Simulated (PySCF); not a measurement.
Compound: (H2In-mu-NCS)2, C2H4In2N2S2.
Bonds: In1–N4, In1–N10, N4–C5, N4–In7, C5–S6, In7–N10, N10–C11, C11–S12. Hydrogens: H2, H3 on In1; H8, H9 on In7.

The closed-shell ground state was solved at several levels (PySCF, density fitting, gas phase). The structure is a single PBE0-D3(BJ)/def2-SVP conformer in the gas phase; no vibrational or solvent corrections. Atoms past krypton carry effective core potentials; spin–orbit coupling is left out. The dipole stays under 0.02 D at every level.

```csv
level,basis functions,total energy (Eh),HOMO (eV),LUMO (eV),gap (eV)
wB97X-D/pcSseg-1 (def2-TZVP on In),236,-1364.8023,-9.34,-0.22,9.12
PBE0/pcSseg-1 (def2-TZVP on In),236,-1364.2632,-7.55,-1.83,5.72
```

Problem. Estimate the row for PBE0/def2-SVPD, a basis of 230 functions; the other rows only guide the guess.

Solution. Total energy -1363.9288 Eh, HOMO -7.59 eV, LUMO -1.91 eV, gap 5.68 eV.

Problem. Over all these levels, which gives the widest orbital gap and which the narrowest?

Solution. wB97X-D/pcSseg-1 (def2-TZVP on In) (range-separated hybrid) has the widest, 9.12 eV, and PBE0/def2-SVPD (global hybrid, 25 % exact exchange) the narrowest, 5.68 eV. Functional and basis both differ between the two, so the spread mixes both effects.

Note: wB97X-D ran without an empirical dispersion term, which enters the total energy and its gradient alone.

Wall times with 12 atoms in the input: PBE0/pcSseg-1 In:def2-TZVP NMR shielding, 63 s; wB97X-D/pcSseg-1 In:def2-TZVP NMR shielding, 70 s; TDDFT PBE0/def2-SVPD, 4.9 min. They ran on one thread of Arm Neoverse V1. The times give a sense of scale, and aren't a controlled comparison. The hosts were shared, so the times are rough.
